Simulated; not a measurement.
Reaction (ligand exchange at the Si–C bond): `[SiH3]C1(Cl)[SiH2][SiH2]1` + `C[SiH2][AlH][OH]` → `C[SiH2][AlH][O][SiH3]` + `ClC1[SiH2][SiH2]1`

Computed with an electronic-structure code on PBE0-D4/def2-TZVP structures; ΔE is electronic, products minus reactants. CCSD(T)/CBS adds triple-zeta CCSD(T) − MP2 to the extrapolated MP2 energy (def2 sets, frozen cores). DFT in def2-TZVPP. Each species was taken in one conformer, which may not be the lowest. Close contacts that the SMILES don't draw, and that count in the energies: H···Si 1.61 Å in `[SiH3]C1(Cl)[SiH2][SiH2]1`; H···Si 1.61 Å in `ClC1[SiH2][SiH2]1`.

```json
{"level": "PBE0-D4", "ΔE (kJ/mol)": "-82.9"}
{"level": "PBE", "ΔE (kJ/mol)": "-82.2"}
{"level": "MP2/def2-QZVPP", "ΔE (kJ/mol)": "-85.8"}
{"level": "MP2/CBS(def2)", "ΔE (kJ/mol)": "-84.2"}
```

Task: What does CCSD(T)/CBS give? (Estimate.)

Result: The calculation gave: -87.9 kJ/mol. The listed levels differ from it by 5.0, 5.7, 2.1, 3.7 kJ/mol.

Largest T1 diagnostic among the species: 0.015.

From PBE to PBE0 (25 % exact exchange), in def2-TZVPP and without D4, ΔE moves by −5.5 kJ/mol. The D4 term adds +9.7 kJ/mol with B3LYP and +4.9 kJ/mol with PBE0; it sums over pairs of atoms, weighted by their polarisabilities, and B3LYP, whose exchange is more repulsive, gets the larger term.

B3LYP here is the variant with VWN-RPA as its local correlation; programs differ in this.

CCSD(T)/CBS has its own doubt, a few kJ/mol and more with outer-core shells, so smaller differences from it don't rank the levels.

Wall times of runs on species here (9 to 14 atoms): PBE0-D4/def2-TZVPP single point (4 runs), 3.2 to 5 s each on 2 to 4 threads; MP2/def2-QZVPP single point (4 runs), 22 to 30 s each on 2 to 4 threads; PBE0-D4/def2-TZVP vibrational analysis (2 runs), 2.4 to 2.9 min each on 2 threads; CCSD(T)/def2-TZVPP single point (4 runs), 1.7 to 7.1 min each on 2 to 4 threads. They ran on various Arm Neoverse and Intel Xeon processors. The hosts were shared, so the times are rough. The program was a development build.
